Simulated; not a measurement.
The same redistribution along the group B, Al, Ga, In.

Computed with an electronic-structure code on PBE0-D4/def2-TZVP structures; ΔE is electronic, products minus reactants. CCSD(T)/CBS is the MP2 limit (def2-TZVPP, def2-QZVPP) plus CCSD(T) − MP2 in def2-TZVPP, frozen cores. This one scheme is used for every species. Functionals use def2-TZVPP. Elements past krypton have def2 core potentials. For Ga, In outer-core shells are correlated without core-valence functions, which leaves a few kJ/mol of doubt a bond. Scalar relativity is left out up to krypton. One conformer a species, not always the lowest.

```tsv
reaction	CCSD(T)/CBS(def2) (eV)
`O=C=NB(Cl)Cl` + `C[SiH3]` → `CB(Cl)Cl` + `O=C=N[SiH3]`	-0.07
`O=C=[N][Al]([Cl])[Cl]` + `C[SiH3]` → `[CH3][Al]([Cl])[Cl]` + `O=C=N[SiH3]`	0.42
`O=C=[N][Ga]([Cl])[Cl]` + `C[SiH3]` → `[CH3][Ga]([Cl])[Cl]` + `O=C=N[SiH3]`	?
`O=C=[N][In]([Cl])[Cl]` + `C[SiH3]` → `[CH3][In]([Cl])[Cl]` + `O=C=N[SiH3]`	-0.35
```

(1) Fill in the missing values. (Estimate.)

Largest T1 diagnostic: 0.016, for `O=C=N[SiH3]`.

Answers

(1) Computed: `O=C=[N][Ga]([Cl])[Cl]` + `C[SiH3]` → `[CH3][Ga]([Cl])[Cl]` + `O=C=N[SiH3]`: -0.25 eV.

Wall times of runs on species here (6 to 8 atoms): PBE0-D4/def2-TZVPP single point (10 runs), 0.7 to 3.3 s each; PBE0-D4/def2-TZVP vibrational analysis (10 runs), 18 s to 1.9 min each. They ran on 2 to 4 threads of Arm Neoverse V1 or Arm Neoverse V2 (where recorded). Some hosts were shared with other jobs. The program was a development build.
